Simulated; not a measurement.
Input:

Input:
```yaml
crystal:
  periodic: [false, false, false]
  atoms:
    - {symbol: Zn, position_ang: [-0.00000000, -0.00000000, -0.74981373]}
    - {symbol: Cl, position_ang: [0.00000000, 0.00000000, 1.32320071]}
basis:
  gaussian:
    orbitals: def2-TZVPD
hamiltonian:
  xc: {name: B2PLYP}
total_charge: 1
magnetization: {spin_polarized: true, initial_magnetization: 2}
correlation: {electrons: outside_noble_gas}
```

Problem. Predict the final energy.

Solution. -2238.77526 Eh (B2PLYP/def2-TZVPD) for the triplet of ZnCl⁺ at the given geometry. This is an excited state; the ground state is a closed-shell singlet. The basis has 97 functions.
